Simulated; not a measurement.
Basis sets compared for cis-[MnF2(acac)2]- (C₁₀H₁₄F₂MnO₄⁻). Total charge -1; quintet. Geometry PBE-D4/def2-SVP. The program on 2 threads of AMD EPYC 7R13 on a shared host and a share (18 GiB) of an NVIDIA H100 80GB HBM3; times are rough, and most runs start from earlier orbitals.

```tsv
atom	x (Å)	y (Å)	z (Å)
C1	-0.371	0.902	-1.668
C2	-0.653	2.383	-1.858
C3	-0.609	0.011	-2.731
C4	-0.414	-1.401	-2.638
C5	-0.656	-2.246	-3.887
C6	1.341	0.887	2.344
C7	1.869	2.159	3.005
C8	0.090	0.367	2.792
C9	-0.531	-0.778	2.252
C10	-1.838	-1.265	2.861
F11	2.336	-0.484	-1.443
F12	2.244	-2.415	0.352
Mn13	1.257	-1.002	-0.109
O14	0.084	0.594	-0.513
O15	-0.046	-2.018	-1.604
O16	2.057	0.393	1.434
O17	-0.114	-1.481	1.272
H18	-1.161	2.614	-2.815
H19	-1.269	2.752	-1.012
H20	0.310	2.936	-1.813
H21	-0.974	0.427	-3.682
H22	-1.188	-1.702	-4.694
H23	-1.224	-3.157	-3.610
H24	0.327	-2.586	-4.277
H25	1.791	2.993	2.275
H26	1.323	2.440	3.927
H27	2.947	2.033	3.232
H28	-0.412	0.874	3.629
H29	-2.159	-0.668	3.737
H30	-1.729	-2.328	3.159
H31	-2.630	-1.234	2.084
```

Single mean-field runs in def2-TZVP are fitted with def2-universal-jkfit. At PBE-D4/def2-SVP the highest occupied level of the charge -1 quintet lies above zero (up to 0.02 eV). The electron is either unbound and held by the finite basis, or the level is raised by self-interaction error. Another isomer (quintet) lies 0.04 eV lower at PBE-D4/def2-SVP; other spin states weren't run for this one.

| level | functions | energy (Eh) | HOMO (eV) | LUMO (eV) | wall time |
| --- | --- | --- | --- | --- | --- |
| PBE-D4/def2-SVP | 325 | -2039.3192 | 0.02 | 1.37 | 5.5 s |
| PBE0-D4/def2-SVP | 325 | -2039.3558 | -2.41 | 2.07 | 8.5 s |

Estimate the rows for PBE-D4/def2-TZVP (with forces), PBE0-D4/def2-TZVP.


```csv
level,functions,energy (Eh),HOMO (eV),LUMO (eV),wall time
PBE-D4/def2-TZVP (with forces),625,-2040.5044,-0.30,1.00,9.5 s
PBE0-D4/def2-TZVP,625,-2040.5270,-2.60,1.88,15 s
```
